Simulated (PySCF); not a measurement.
# How methods differ on the ionisation energy of At(2+)

At(2+) [Xe] 4f14 5d10 6s2 6p3 (4S) → At(3+) [Xe] 4f14 5d10 6s2 6p2 (3P), as a difference of total energies. All numbers are calculated (PySCF 2.14, a scalar-relativistic core potential, in aug-cc-pVTZ-PP with one added diffuse shell each of d, f type with ECP60MDF (6s5p5d3f, 67 functions)). Correlated levels: valence: 5s2 5p6 5d10 frozen. The calculations carry no spin-orbit coupling.

```
           method  ionisation energy (eV)  difference from reference (eV)
              UHF                  28.232                          +1.652
              LDA                  28.852                          +2.272
              PBE                  28.626                          +2.046
             PBE0                  28.743                          +2.163
           r2SCAN                  28.881                          +2.301
          r2SCAN0                  28.947                          +2.367
        BHandHLYP                  28.623                          +2.043
           M06-2X                  28.897                          +2.317
            TPSSh                  28.644                          +2.064
    MP2 (valence)                  28.591                          +2.011
SCS-MP2 (valence)                  28.483                          +1.903
```

Reference: 26.58 ± 0.05 eV (semi-empirical (NIST evaluation); NIST Atomic Spectra Database, ionization energies).

Spin-orbit coupling is strong in these open shells (close to jj coupling). The scalar numbers leave it out and a first-order estimate fails, so it can dominate the gap to the real levels.

Errors of the correlated levels include the incompleteness of this basis and the frozen core.
